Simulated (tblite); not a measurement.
A geometry optimisation, step by step.

Species: C3H5F3SeSi.
Numbering: `[F:1][CH2:2][C@@H:3]1[Se:4][C@H:5]([F:6])[Si@H:7]1[F:8]` (hydrogens: H9, H10 on C2; H11 on C3; H12 on C5; H13 on Si7)

Computed with GFN2-xTB (tblite), gas phase: L-BFGS steps from a force-field or distance-geometry start until the largest atomic force falls under 0.01 eV/Å. 10 of its 100 geometries are shown.

Step 0: E = -764.1011 eV, largest atomic force 3.410 eV/Å
```
atom  x, y, z in Å  |  force x, y, z in eV/Å
F1      2.583   -0.799    0.525   -0.470   0.798   0.169
C2      1.876    0.304    0.050    1.377   0.295  -0.769
C3      0.609   -0.160   -0.567    0.048  -1.155  -0.581
Se4    -0.546    1.232   -1.309    0.237   0.945  -1.139
C5     -1.992    0.272   -0.433   -1.071  -0.799  -0.047
F6     -2.920    1.084    0.185    0.149  -0.398  -0.549
Si7    -0.706   -0.477    0.697   -0.437  -2.010   2.720
F8     -0.974   -2.080    1.124    0.183   1.383  -0.420
H9      1.671    1.056    0.814    0.284  -0.339   0.455
H10     2.551    0.787   -0.686   -0.099  -0.221   0.094
H11     0.781   -1.017   -1.252    0.035   0.659   0.037
H12    -2.480   -0.512   -1.083   -0.030   1.138   0.344
H13    -0.458    0.311    1.918   -0.206  -0.295  -0.315
```

Step 11: E = -764.5471 eV, largest atomic force 0.195 eV/Å
```
atom  x, y, z in Å  |  force x, y, z in eV/Å
F1      2.615   -0.726    0.569   -0.015   0.079   0.015
C2      1.929    0.332    0.021   -0.135   0.033  -0.098
C3      0.606   -0.176   -0.523   -0.056   0.009   0.026
Se4    -0.553    1.199   -1.417    0.094   0.154   0.034
C5     -2.005    0.243   -0.411    0.061  -0.054   0.043
F6     -2.932    1.080    0.140    0.094  -0.028  -0.048
Si7    -0.727   -0.553    0.795   -0.050   0.091  -0.165
F8     -1.000   -2.091    1.148   -0.047  -0.107  -0.010
H9      1.780    1.069    0.820    0.058  -0.037  -0.073
H10     2.560    0.754   -0.765    0.086   0.016  -0.052
H11     0.786   -0.945   -1.278    0.064  -0.085   0.156
H12    -2.530   -0.403   -1.120   -0.084  -0.023   0.084
H13    -0.534    0.219    2.002   -0.070  -0.048   0.087
```

Step 22: E = -764.5839 eV, largest atomic force 0.159 eV/Å
```
atom  x, y, z in Å  |  force x, y, z in eV/Å
F1      2.640   -0.663    0.585    0.084   0.128   0.042
C2      1.953    0.368   -0.013   -0.050  -0.050  -0.007
C3      0.617   -0.172   -0.479   -0.089   0.026  -0.075
Se4    -0.526    1.191   -1.413    0.030  -0.057  -0.023
C5     -1.989    0.246   -0.408   -0.008   0.072  -0.067
F6     -2.881    1.123    0.134    0.006   0.014   0.071
Si7    -0.741   -0.571    0.809   -0.070  -0.022   0.073
F8     -1.049   -2.128    1.073    0.030   0.029  -0.081
H9      1.837    1.162    0.735    0.036  -0.056  -0.041
H10     2.567    0.729   -0.850   -0.051  -0.065   0.087
H11     0.794   -0.995   -1.178    0.023   0.018  -0.009
H12    -2.557   -0.383   -1.101    0.031  -0.038   0.026
H13    -0.670    0.094    2.091    0.026   0.000   0.004
```

Step 33: E = -764.5982 eV, largest atomic force 0.107 eV/Å
```
atom  x, y, z in Å  |  force x, y, z in eV/Å
F1      2.675   -0.586    0.643   -0.058   0.003  -0.014
C2      1.948    0.375   -0.018    0.027   0.031  -0.001
C3      0.617   -0.192   -0.461    0.013  -0.037   0.014
Se4    -0.505    1.151   -1.439   -0.059  -0.018  -0.024
C5     -1.982    0.270   -0.393   -0.003   0.052  -0.062
F6     -2.850    1.171    0.148    0.016   0.051   0.034
Si7    -0.751   -0.573    0.818   -0.013  -0.051   0.093
F8     -1.056   -2.146    0.953   -0.001  -0.017   0.009
H9      1.827    1.210    0.680   -0.005   0.029  -0.036
H10     2.544    0.689   -0.883    0.037   0.019   0.057
H11     0.797   -1.033   -1.135    0.025  -0.021  -0.029
H12    -2.568   -0.368   -1.059   -0.015  -0.015  -0.024
H13    -0.702    0.032    2.130    0.036  -0.026  -0.017
```

Step 44: E = -764.6274 eV, largest atomic force 0.186 eV/Å
```
atom  x, y, z in Å  |  force x, y, z in eV/Å
F1      2.551   -0.444    0.836   -0.055   0.089  -0.044
C2      1.898    0.426   -0.011   -0.020   0.019   0.000
C3      0.625   -0.232   -0.511    0.103  -0.108   0.111
Se4    -0.527    0.982   -1.601   -0.088   0.002   0.060
C5     -1.975    0.315   -0.363    0.021   0.024  -0.048
F6     -2.681    1.334    0.210    0.073  -0.031   0.001
Si7    -0.738   -0.628    0.778    0.088   0.000   0.020
F8     -1.077   -2.202    0.811   -0.027   0.075  -0.012
H9      1.684    1.332    0.570    0.028  -0.059  -0.052
H10     2.596    0.660   -0.826   -0.077  -0.024   0.063
H11     0.887   -1.107   -1.109    0.046   0.011  -0.085
H12    -2.691   -0.284   -0.932   -0.029   0.011   0.003
H13    -0.556   -0.151    2.131   -0.063  -0.007  -0.017
```

Step 55: E = -764.6562 eV, largest atomic force 0.163 eV/Å
```
atom  x, y, z in Å  |  force x, y, z in eV/Å
F1      2.360   -0.115    1.081    0.072  -0.036   0.104
C2      1.824    0.503   -0.023   -0.056  -0.038  -0.056
C3      0.670   -0.334   -0.539   -0.060  -0.012  -0.002
Se4    -0.567    0.695   -1.736    0.012   0.022  -0.026
C5     -1.918    0.360   -0.295    0.143  -0.071  -0.035
F6     -2.307    1.525    0.301   -0.041   0.094   0.055
Si7    -0.709   -0.731    0.740    0.063   0.000  -0.059
F8     -1.188   -2.253    0.547    0.006  -0.042   0.037
H9      1.490    1.489    0.303   -0.040   0.109   0.040
H10     2.633    0.606   -0.752   -0.011   0.006  -0.042
H11     1.054   -1.200   -1.081   -0.035  -0.033   0.027
H12    -2.815   -0.107   -0.707   -0.044   0.012  -0.016
H13    -0.532   -0.437    2.144   -0.010  -0.011  -0.028
```

Step 66: E = -764.6608 eV, largest atomic force 0.039 eV/Å
```
atom  x, y, z in Å  |  force x, y, z in eV/Å
F1      2.337   -0.072    1.105    0.013  -0.020  -0.012
C2      1.801    0.511   -0.023    0.007   0.002   0.014
C3      0.671   -0.354   -0.548   -0.016   0.012   0.001
Se4    -0.561    0.672   -1.753    0.005  -0.012  -0.005
C5     -1.897    0.368   -0.294    0.014   0.001  -0.023
F6     -2.238    1.543    0.321    0.000  -0.002   0.004
Si7    -0.706   -0.757    0.724   -0.010  -0.025   0.028
F8     -1.192   -2.281    0.554    0.012   0.022  -0.006
H9      1.446    1.501    0.283   -0.027  -0.015  -0.013
H10     2.617    0.618   -0.744   -0.004   0.006  -0.008
H11     1.066   -1.221   -1.080    0.012   0.017   0.016
H12    -2.820   -0.060   -0.694   -0.006   0.014   0.002
H13    -0.529   -0.467    2.128   -0.001   0.000   0.004
```

Step 77: E = -764.6625 eV, largest atomic force 0.052 eV/Å
```
atom  x, y, z in Å  |  force x, y, z in eV/Å
F1      2.354   -0.055    1.090    0.009  -0.024   0.032
C2      1.788    0.520   -0.026    0.016   0.003   0.020
C3      0.673   -0.369   -0.540   -0.004   0.020   0.000
Se4    -0.557    0.632   -1.768    0.009  -0.027   0.010
C5     -1.886    0.375   -0.294    0.029  -0.002  -0.002
F6     -2.183    1.561    0.325    0.004   0.027  -0.006
Si7    -0.710   -0.768    0.725   -0.028  -0.005   0.012
F8     -1.192   -2.290    0.534   -0.007   0.002  -0.001
H9      1.407    1.497    0.289    0.017   0.003  -0.011
H10     2.593    0.645   -0.757   -0.024   0.043  -0.017
H11     1.089   -1.238   -1.049   -0.012  -0.014  -0.030
H12    -2.827   -0.020   -0.682   -0.016  -0.024   0.000
H13    -0.554   -0.489    2.135    0.008  -0.003  -0.009
```

Step 88: E = -764.6646 eV, largest atomic force 0.016 eV/Å
```
atom  x, y, z in Å  |  force x, y, z in eV/Å
F1      2.404   -0.073    1.050    0.000   0.001   0.004
C2      1.777    0.527   -0.019   -0.004   0.001  -0.009
C3      0.676   -0.382   -0.530    0.000  -0.003   0.005
Se4    -0.553    0.584   -1.785   -0.001  -0.001   0.002
C5     -1.876    0.378   -0.300    0.007   0.006   0.009
F6     -2.131    1.584    0.299   -0.010   0.008   0.005
Si7    -0.717   -0.774    0.727    0.003   0.006  -0.006
F8     -1.206   -2.292    0.530   -0.015  -0.002   0.003
H9      1.376    1.478    0.346   -0.005  -0.004   0.001
H10     2.545    0.715   -0.776   -0.001   0.001  -0.007
H11     1.105   -1.252   -1.029    0.009   0.002   0.007
H12    -2.833    0.002   -0.668    0.007  -0.007  -0.013
H13    -0.571   -0.494    2.138    0.010  -0.008  -0.001
```

Step 99: E = -764.6651 eV, largest atomic force 0.009 eV/Å
```
atom  x, y, z in Å  |  force x, y, z in eV/Å
F1      2.413   -0.070    1.042    0.001   0.005   0.000
C2      1.772    0.529   -0.019    0.004  -0.001  -0.001
C3      0.678   -0.389   -0.528   -0.001   0.002  -0.001
Se4    -0.548    0.575   -1.787   -0.004   0.001   0.001
C5     -1.870    0.383   -0.299   -0.004  -0.001  -0.002
F6     -2.127    1.591    0.294    0.005  -0.001  -0.002
Si7    -0.718   -0.776    0.728    0.001   0.000   0.002
F8     -1.230   -2.286    0.530   -0.001   0.001  -0.001
H9      1.363    1.473    0.355   -0.001  -0.005   0.002
H10     2.532    0.730   -0.781    0.002   0.000   0.000
H11     1.115   -1.257   -1.023   -0.007   0.002   0.005
H12    -2.826    0.003   -0.668    0.002  -0.001  -0.002
H13    -0.558   -0.507    2.139    0.003  -0.002  -0.002
```

Question: Summarise the path.

Answer: The energy falls by 0.5640 eV from step 0 to step 99; nine tenths of that is first reached at step 38. It falls at every step. The largest force goes from 3.410 to 0.009 eV/Å. Among the bonds Si7–F8 changes most, from 1.680 to 1.608 Å; the atoms move by 0.626 Å rms after alignment.

Question: Follow the three bonds and two angles with the largest change from start to end.

Answer: 
| step | E above end (eV) | largest force (eV/Å) | Si7–F8 (Å) | C3–Si7 (Å) | C5–Si7 (Å) | C3–Si7–H13 (°) | Si7–C5–H12 (°) |
| --- | --- | --- | --- | --- | --- | --- | --- |
| 0 | 0.5640 | 3.410 | 1.680 | 1.851 | 1.869 | 110.8 | 111.6 |
| 4 | 0.1759 | 0.398 | 1.596 | 1.901 | 1.902 | 109.8 | 117.0 |
| 9 | 0.1323 | 0.228 | 1.605 | 1.914 | 1.931 | 111.1 | 118.0 |
| 13 | 0.1089 | 0.174 | 1.605 | 1.907 | 1.918 | 113.0 | 119.2 |
| 17 | 0.0938 | 0.122 | 1.607 | 1.916 | 1.928 | 115.2 | 119.2 |
| 22 | 0.0811 | 0.159 | 1.608 | 1.914 | 1.925 | 117.7 | 119.5 |
| 26 | 0.0728 | 0.078 | 1.607 | 1.918 | 1.925 | 119.4 | 118.5 |
| 30 | 0.0692 | 0.061 | 1.608 | 1.915 | 1.924 | 119.7 | 117.7 |
| 34 | 0.0656 | 0.098 | 1.607 | 1.911 | 1.923 | 120.2 | 118.3 |
| 39 | 0.0539 | 0.137 | 1.608 | 1.915 | 1.938 | 119.5 | 117.8 |
| 43 | 0.0415 | 0.197 | 1.611 | 1.917 | 1.927 | 117.8 | 117.4 |
| 47 | 0.0303 | 0.139 | 1.608 | 1.914 | 1.936 | 119.6 | 117.3 |
| 52 | 0.0115 | 0.124 | 1.606 | 1.917 | 1.928 | 121.6 | 118.6 |
| 56 | 0.0078 | 0.065 | 1.608 | 1.920 | 1.929 | 121.4 | 118.4 |
| 60 | 0.0060 | 0.053 | 1.608 | 1.916 | 1.928 | 121.2 | 118.2 |
| 65 | 0.0045 | 0.036 | 1.609 | 1.918 | 1.929 | 121.0 | 119.0 |
| 69 | 0.0038 | 0.027 | 1.608 | 1.917 | 1.931 | 121.0 | 119.2 |
| 73 | 0.0035 | 0.029 | 1.608 | 1.918 | 1.930 | 121.1 | 119.7 |
| 77 | 0.0026 | 0.052 | 1.608 | 1.916 | 1.931 | 121.7 | 119.9 |
| 82 | 0.0013 | 0.027 | 1.607 | 1.916 | 1.930 | 121.8 | 119.9 |
| 86 | 0.0006 | 0.025 | 1.608 | 1.916 | 1.930 | 121.8 | 119.9 |
| 90 | 0.0004 | 0.017 | 1.607 | 1.917 | 1.930 | 121.7 | 119.9 |
| 95 | 0.0001 | 0.014 | 1.608 | 1.917 | 1.930 | 121.6 | 119.6 |
| 99 | 0.0000 | 0.009 | 1.608 | 1.917 | 1.930 | 121.5 | 119.6 |

What follows is the cost of the whole relaxation. Time: 1.1 s wall. Hardware: an Arm Neoverse N1 with one thread, on a shared host.
